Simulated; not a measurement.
Isoelectronic series with 42 electrons, all held in the configuration [Kr] 4d5 5s1, which need not be the ground one along the series. Calculated with a radial shooting solver on a logarithmic mesh with Libxc functionals: scalar-relativistic Kohn-Sham, r2SCAN, spin-polarised, spherical densities, finite nucleus; open shells are filled with parallel spins first (spin-orbit coupling, left out, can overturn this in heavy ions); meta-GGA in the generalised Kohn-Sham scheme; Fermi nuclear charge, rms radius of each element as measured or else 0.836 A^(1/3) + 0.57 fm. Total energies (hartree) and orbital eigenvalues (eV):

ion	E (hartree)	4d up	5s up	4p down	4p up
Mo	-4049.36168	-4.8189	-4.8806	-36.6489	-40.4837
Sn8+	-6157.35311	-159.3737	-108.7586	-221.9776	-230.5045
Ce16+	-8764.9380	-438.5989	-296.7860	-535.3430	-547.3447
Dy24+	-11895.9983	-832.1999	-564.6984	-967.7364	-982.9629
W32+	-15583.5125	-1338.630	-914.5754	-1519.852	-1538.237
Pb40+	-19870.9801	-1958.002	-1350.830	-2194.416	-2215.970
Th48+	-24815.8082	-2691.129	-1880.014	-2995.318	-3020.091
Cf56+	-30497.7441	-3539.224	-2511.516	-3927.400	-3955.476
Sg64+	-37025.6853	-4503.799	-3258.538	-4996.469	-5027.955
Fl72+	-44557.5827	-5586.574	-4140.162	-6209.327	-6244.356

4d up drops below 5s up between Mo and Sn8+.

Time and hardware: 10 timed runs behind this took 0.16 to 0.2 s of wall time each (median 0.17 s), on one thread (processor not recorded).
